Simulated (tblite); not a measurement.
Parent: `[CH3:1][C@@H:2]1[SiH2:3][CH2:4][Si@H:5]1[CH2:6][Cl:7]` with C4–Si5–C6–Cl7 -74°, C4H11ClSi2.

Structures optimised with GFN2-xTB, isolated species. One conformer each, not checked by frequencies here.

```json
{"coordinate of the parent": "C1–C2", "value": "1.524 Å"}
{"coordinate of the parent": "C2–Si3", "value": "1.929 Å"}
{"coordinate of the parent": "Si3–C4", "value": "1.920 Å"}
{"coordinate of the parent": "C4–Si5", "value": "1.915 Å"}
{"coordinate of the parent": "Si5–C6", "value": "1.910 Å"}
{"coordinate of the parent": "C6–Cl7", "value": "1.783 Å"}
{"coordinate of the parent": "C2–Si5", "value": "1.926 Å"}
{"coordinate of the parent": "C1–C2–Si3", "value": "116.4°"}
{"coordinate of the parent": "C1–C2–Si5", "value": "116.4°"}
{"coordinate of the parent": "Si3–C2–Si5", "value": "91.6°"}
{"coordinate of the parent": "C2–Si3–C4", "value": "87.9°"}
{"coordinate of the parent": "Si3–C4–Si5", "value": "92.2°"}
{"coordinate of the parent": "C4–Si5–C6", "value": "113.2°"}
{"coordinate of the parent": "C2–Si5–C4", "value": "88.2°"}
{"coordinate of the parent": "C2–Si5–C6", "value": "113.3°"}
{"coordinate of the parent": "Si5–C6–Cl7", "value": "108.3°"}
```

Problem. How does the shared frame change in `[CH3:1][C@@H:2]1[SiH2:3][CH2:4][Si@H:5]1[C@@H:6]([F:7])[Cl:8]` with C4–Si5–C6–F7 46°, C1–C2–Si3–C4 -113°, C2–Si3–C4–Si5 -6°, Si3–C4–Si5–C6 -105°, C1–C2–Si5–C4 113°, C4H10ClFSi2? Atoms pair as C1 = C1, C2 = C2, Si3 = Si3, C4 = C4, Si5 = Si5, C6 = C6, Cl7 = Cl8 (parent first).

Solution. 
```tsv
parent	relative	value in the relative	change
C1–C2	C1–C2	1.525 Å	+0.001
C2–Si3	C2–Si3	1.936 Å	+0.007
Si3–C4	Si3–C4	1.928 Å	+0.008
C4–Si5	C4–Si5	1.913 Å	-0.002
Si5–C6	Si5–C6	1.930 Å	+0.020
C6–Cl7	C6–Cl8	1.782 Å	-0.001
C2–Si5	C2–Si5	1.919 Å	-0.007
C1–C2–Si3	C1–C2–Si3	115.4°	-1.0
C1–C2–Si5	C1–C2–Si5	115.5°	-0.9
Si3–C2–Si5	Si3–C2–Si5	91.1°	-0.5
C2–Si3–C4	C2–Si3–C4	87.9°	0.0
Si3–C4–Si5	Si3–C4–Si5	91.6°	-0.6
C4–Si5–C6	C4–Si5–C6	109.7°	-3.5
C2–Si5–C4	C2–Si5–C4	88.8°	+0.6
C2–Si5–C6	C2–Si5–C6	110.4°	-2.9
Si5–C6–Cl7	Si5–C6–Cl8	108.8°	+0.5
```

Of the parent's bonds, Si5–C6 changes most (+0.020 Å). Bonds of the relative outside the shared frame: C6–F7 1.366 Å. Point group C1 → C1.

Problem. How does the shared frame change in `[O:1]=[CH:2][C@@H:3]1[SiH2:4][CH2:5][Si@@H:6]1[CH2:7][Cl:8]` with O1–C2–C3–Si4 36°, C5–Si6–C7–Cl8 -172°, C4H9ClOSi2? Atoms pair as C1 = C2, C2 = C3, Si3 = Si4, C4 = C5, Si5 = Si6, C6 = C7, Cl7 = Cl8 (parent first).

Solution. 
| parent | relative | value in the relative | change |
| --- | --- | --- | --- |
| C1–C2 | C2–C3 | 1.457 Å | -0.067 |
| C2–Si3 | C3–Si4 | 1.938 Å | +0.009 |
| Si3–C4 | Si4–C5 | 1.921 Å | +0.001 |
| C4–Si5 | C5–Si6 | 1.912 Å | -0.003 |
| Si5–C6 | Si6–C7 | 1.903 Å | -0.007 |
| C6–Cl7 | C7–Cl8 | 1.783 Å | 0.000 |
| C2–Si5 | C3–Si6 | 1.945 Å | +0.019 |
| C1–C2–Si3 | C2–C3–Si4 | 110.6° | -5.8 |
| C1–C2–Si5 | C2–C3–Si6 | 110.5° | -5.9 |
| Si3–C2–Si5 | Si4–C3–Si6 | 90.0° | -1.6 |
| C2–Si3–C4 | C3–Si4–C5 | 89.1° | +1.2 |
| Si3–C4–Si5 | Si4–C5–Si6 | 91.5° | -0.7 |
| C4–Si5–C6 | C5–Si6–C7 | 114.4° | +1.2 |
| C2–Si5–C4 | C3–Si6–C5 | 89.1° | +0.9 |
| C2–Si5–C6 | C3–Si6–C7 | 112.5° | -0.8 |
| Si5–C6–Cl7 | Si6–C7–Cl8 | 107.3° | -1.0 |

Of the parent's bonds, C1–C2 changes most (-0.067 Å). Bonds of the relative outside the shared frame: O1=C2 1.212 Å. Point group C1 → C1.

These are computed values.

Time and hardware: 3 timed runs behind this (GFN2-xTB geometry optimisation; inputs of 17 to 18 atoms) took 2 to 3 s of wall time each, on one thread of Arm Neoverse N1. The hosts were shared, so the times are rough.
